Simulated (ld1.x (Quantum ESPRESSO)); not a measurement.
**Building the RRKJ potential for zirconium (Zr) (PBE, fully relativistic).**

ld1.x (Quantum ESPRESSO) 7.5 input, shortened:

```
&input
   title='Zr', zed=40., rel=2, dft='PBE', iswitch=3,
   config='[Kr] 4d2 5s2 5p0', rel_dist='average'
 /
 &inputp
   pseudotype=2, tm=.false., lloc=0,
   nlcc=.false.
 /
3
4P  2  1   6.00   0.00  2.25  2.25  0.0
4D  3  2   2.00   0.00  2.10  2.10  0.0
4S  1  0   2.00   0.00  1.25  1.25  0.0
 &test
   configts(1)='4s2 4p6 4d2 5s2 5p0'
 /
```

Open shells are filled in proportion to 2j + 1 (rel_dist='average').

Occupied shells without a wave of their own: 5s. They enter only through the test configuration that unscreens the potential.

All-electron outer shells of the reference configuration (PBE, scalar-relativistic, ld1.x):

```json
{"shell": "3p", "level (eV)": "-317.66", "outermost node (bohr)": "0.18", "outermost maximum (bohr)": "0.40"}
{"shell": "3d", "level (eV)": "-174.71", "outermost node (bohr)": "–", "outermost maximum (bohr)": "0.35"}
{"shell": "4s", "level (eV)": "-54.50", "outermost node (bohr)": "0.55", "outermost maximum (bohr)": "1.08"}
{"shell": "4p", "level (eV)": "-32.46", "outermost node (bohr)": "0.56", "outermost maximum (bohr)": "1.17"}
{"shell": "5s", "level (eV)": "-4.44", "outermost node (bohr)": "1.47", "outermost maximum (bohr)": "3.15"}
{"shell": "4d", "level (eV)": "-3.60", "outermost node (bohr)": "0.58", "outermost maximum (bohr)": "1.59"}
{"shell": "5p", "level (eV)": "-1.47", "outermost node (bohr)": "1.70", "outermost maximum (bohr)": "4.15"}
```

Calculated quality:

```
Cutoffs needed      : 80 Ry and 140 Ry (the cutoffs (Ry, on a coarse ladder) from which the occupation-weighted sum of valence levels, in a spherical-Bessel basis at the reference potential, stays within 10 and 1 mRy of its value at 400 Ry)
Ghost test          : ghost state, extra bound levels that the all-electron valence spectrum of the same l lacks: p3/2 at -26.8 eV; a true bound ghost makes a file unfit for plane-wave use (spherical-Bessel basis up to 400 Ry, 20 bohr box)
Configuration tests : 2 of 7 tests not solved or not reliable; not counted: 4s2 4p6 4d2 5s0 5p2 (solver errors, printed error -949 eV); 4s2 4p6 4d1 5s2 5p1 (solver errors, printed error -938 meV)
```

Generation and tests took about 2.1 s on one core of a shared server CPU.
